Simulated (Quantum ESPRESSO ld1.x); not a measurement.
Q: Ra6+, 82 electrons, occupied as [Hg] 6p2 (the NIST ground configuration). Calculated with ld1.x of Quantum ESPRESSO 7.5: scalar-relativistic Kohn-Sham, LDA (Slater exchange, VWN5 correlation), spin-polarised, spherical densities, point nucleus; open shells are filled with parallel spins first. Some entries of the table are withheld. Estimate them.

| orbital | occ. | eigenvalue (hartree) | <1/r> (bohr^-1) | <r^2> (bohr^2) |
|---|---|---|---|---|
| 1s up | 1 | -3830.47 | 113.7 | 0.0002961 |
| 1s down | 1 | -3830.47 | 113.7 | 0.0002961 |
| 2s up | 1 | -705.997 | 26.75 | 0.004451 |
| 2s down | 1 | -705.995 | 26.75 | 0.004451 |
| 2p up | 3 | -595.201 | 22.82 | 0.003898 |
| 2p down | 3 | -595.199 | 22.82 | 0.003898 |
| 3s up | 1 | -176.947 | 9.887 | 0.02854 |
| 3s down | 1 | -176.945 | 9.887 | 0.02854 |
| 3p up | 3 | -145.840 | 8.770 | 0.03015 |
| 3p down | 3 | -145.838 | 8.770 | 0.03015 |
| 3d up | 5 | -117.023 | 8.179 | 0.02503 |
| 3d down | 5 | -117.021 | 8.179 | 0.02503 |
| 4s up | 1 | -45.2152 | 4.297 | 0.1335 |
| 4s down | 1 | -45.2120 | 4.297 | 0.1335 |
| 4p up | 3 | -35.0388 | 3.814 | 0.1545 |
| 4p down | 3 | -35.0354 | 3.815 | 0.1545 |
| 4d up | 5 | -24.1906 | 3.443 | 0.1701 |
| 4d down | 5 | -24.1868 | 3.443 | 0.1701 |
| 4f up | 7 | -12.4572 | 3.088 | 0.1770 |
| 4f down | 7 | -12.4533 | 3.088 | 0.1770 |
| 5s up | 1 | -11.3219 | 1.900 | 0.5957 |
| 5s down | 1 | -11.3136 | 1.900 | 0.5954 |
| 5p up | 3 | -8.26434 | 1.641 | 0.7608 |
| 5p down | 3 | -8.25469 | 1.642 | 0.7593 |
| 5d up | 5 | -4.92322 | 1.335 | 1.103 |
| 5d down | 5 | -4.90630 | 1.340 | 1.094 |
| 6s up | 1 | -3.53002 | 0.8318 | 2.751 |
| 6s down | 1 | -3.46960 | 0.8377 | 2.730 |
| 6p up | 2 | -2.72904 | 0.7045 | 3.735 |
| 6p down | 0 | -2.66033 | 0.7059 | 3.742 |
| 5f up | 0 | -2.03216 | 0.8331 | 2.732 |
| 5f down | 0 | -1.98417 | 0.8451 | 2.680 |
| 6d up | 0 | -1.84230 | 0.5568 | (1) |
| 6d down | 0 | -1.78162 | 0.5477 | (2) |
| 7s up | 0 | -1.64351 | 0.4468 | 9.580 |
| 7s down | 0 | -1.61020 | 0.4381 | 9.847 |

A: 
(1) 6d up <r^2> (bohr^2): 5.967
(2) 6d down <r^2> (bohr^2): 6.135

Timing: the calculation behind this needed 1 s (wall time) on one thread of Intel Xeon at 2.6 GHz. The host was shared with other jobs.
